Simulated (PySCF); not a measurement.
Isomers of C6H13N3Si, mass 155.088 u with the commonest isotopes. Theory: PBE0/pcSseg-1 in PySCF (dipole) on a GFN2-xTB geometry, gas phase. One conformer each, none proved a minimum here; rigid rotors.

Problem. Order these by rotational constant C, largest first.
A. `Cc1cnn([Si](C)(C)C)n1`
B. `[CH3:1][N:2]1[CH2:3][CH2:4][Si@@:5]1([NH2:6])[CH2:7][CH2:8][C:9]#[N:10]` with C4–Si5–N6–H -42° and 164°, C4–Si5–C7–C8 46°, Si5–C7–C8–C9 176°
C. `[CH3:1][c:2]1[n:3][n:4][n:5]([CH:6]([CH3:7])[CH3:8])[c:9]1[SiH3:10]` with N4–N5–C6–C7 -61°
D. `Cc1ncnn1[Si](C)(C)C`
E. `[CH3:1][c:2]1[n:3][n:4][c:5]([SiH3:6])[n:7]1[CH:8]([CH3:9])[CH3:10]` with C5–N7–C8–C9 132°

Solution. D (754.4 MHz), E (696.3 MHz), C (674.3 MHz), A (654.1 MHz), B (580.4 MHz).

Problem. Order these by out-of-plane moment Σ m c² = (Ia + Ib − Ic)/2, largest first.
A. `CC1=NN([Si](C)(C)C)N=C1`
B. `[CH3:1][c:2]1[n:3][n:4][n:5]([CH:6]([CH3:7])[CH3:8])[c:9]1[SiH3:10]` with N4–N5–C6–C7 -61°
C. `[CH3:1][N:2]1[CH2:3][CH2:4][Si@@:5]1([NH2:6])[CH2:7][CH2:8][C:9]#[N:10]` with C4–Si5–N6–H -42° and 164°, C4–Si5–C7–C8 46°, Si5–C7–C8–C9 176°
D. `Cc1n[nH]nc1[Si](C)(C)C`
E. `Cc1ncnn1[Si](C)(C)C`
F. `[CH3:1][c:2]1[n:3][n:4][c:5]([SiH3:6])[n:7]1[CH:8]([CH3:9])[CH3:10]` with C5–N7–C8–C9 132°

Solution. C (104.93 u·Å²), E (85.50 u·Å²), A (85.15 u·Å²), D (84.16 u·Å²), B (58.66 u·Å²), F (56.74 u·Å²).

Problem. Order these by rotational constant A, smallest first.
A. `Cc1cnn([Si](C)(C)C)n1`
B. `Cc1n[nH]nc1[Si](C)(C)C`
C. `[CH3:1][c:2]1[n:3][n:4][c:5]([SiH3:6])[n:7]1[CH:8]([CH3:9])[CH3:10]` with C5–N7–C8–C9 132°
D. `[CH3:1][c:2]1[n:3][n:4][n:5]([CH:6]([CH3:7])[CH3:8])[c:9]1[SiH3:10]` with N4–N5–C6–C7 -61°

Solution. C (1448 MHz), D (1567 MHz), B (1661 MHz), A (2073 MHz).

```csv
SMILES,point group,Ia (u·Å²),Ib (u·Å²),Ic (u·Å²),κ,μa (D),μb (D),μc (D)
Cc1nnc([SiH3])n1C(C)C,C1,348.92,490.38,725.82,-0.11,2.68,5.28,0.25
Cc1cnn([Si](C)(C)C)n1,C1,243.78,699.14,772.61,-0.90,0.23,0.31,0.01
Cc1n[nH]nc1[Si](C)(C)C,C1,304.20,593.51,729.39,-0.67,0.38,0.32,0.02
CN1CC[Si@@]1(N)CCC#N,C1,299.03,781.61,870.77,-0.88,4.82,0.49,0.60
Cc1ncnn1[Si](C)(C)C,C1,302.68,538.25,669.92,-0.60,3.11,1.78,0.04
Cc1nnn(C(C)C)c1[SiH3],Cs,322.42,544.37,749.46,-0.43,0.70,3.79,0.00
```

Time and hardware: 6 timed runs behind this (PBE0/pcSseg-1 NMR shielding; inputs of 23 atoms) needed 40 s to 4.2 min of wall time each (median 98 s), on one thread of various Arm Neoverse and Intel Xeon processors (where recorded). Some hosts were shared, so the times are rough.
